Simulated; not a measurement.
Program: an electronic-structure code.

The input (input.yaml):

```yaml
crystal:
  periodic: [false, false, false]
  atoms:
    - { symbol: Sn, position_ang: [-0.195547, 3.0e-06, 0.683934] }
    - { symbol: H, position_ang: [1.428245, -5.0e-06, 1.298559] }
    - { symbol: H, position_ang: [1.36221, -1.3e-05, -0.77381] }
    - { symbol: H, position_ang: [-0.703367, 1.45834, -0.057858] }
    - { symbol: H, position_ang: [-0.703381, -1.458334, -0.057851] }
    - { symbol: F, position_ang: [-1.18636, 9.0e-06, 2.368826] }
magnetization:
  spin_polarized: true
  initial_magnetization: 1
basis:
  gaussian: { orbitals: def2-SVP }
hamiltonian:
  xc: lda
neb:
  order_check: false
  images: 7
  f_tol: 0.05
  max_iterations: 8
  initial_path: linear
  final_atoms:
    - { symbol: F, position_ang: [0.60324099, -0.71760589, 2.53557374] }
    - { symbol: H, position_ang: [-1.20614716, -1.12019603, -0.10406864] }
    - { symbol: H, position_ang: [-0.8344132, 1.54906559, -0.96355236] }
    - { symbol: H, position_ang: [1.40428681, -0.12471294, -0.52469645] }
    - { symbol: H, position_ang: [0.22235983, 0.14972658, 2.51588873] }
    - { symbol: Sn, position_ang: [-0.18752727, 0.26372269, 0.00265498] }
```

Command:

```bash
$ dft run input.yaml --threads 1 --pin off --max-ram 2048MiB --backend cpu --events-out ev --progress --plain --runs-dir out
```

What happens when this is run?

The input was rejected before any iteration.

```
Error: 2 input errors — fix all and re-run
  1. invalid value for `neb.final_atoms`: atom 0 is F but atom 0 of crystal.atoms is Sn — the final endpoint must list the same atoms in the same order
  2. invalid value for `neb.final_atoms`: atom 5 is Sn but atom 5 of crystal.atoms is F — the final endpoint must list the same atoms in the same order
```

Time and hardware: the LDA/def2-SVP path search behind this (6 atoms in its input) lasted 0.02 s of wall time on one thread of Intel Xeon 6975P-C (Granite Rapids). The host was shared, and the program was a development build.
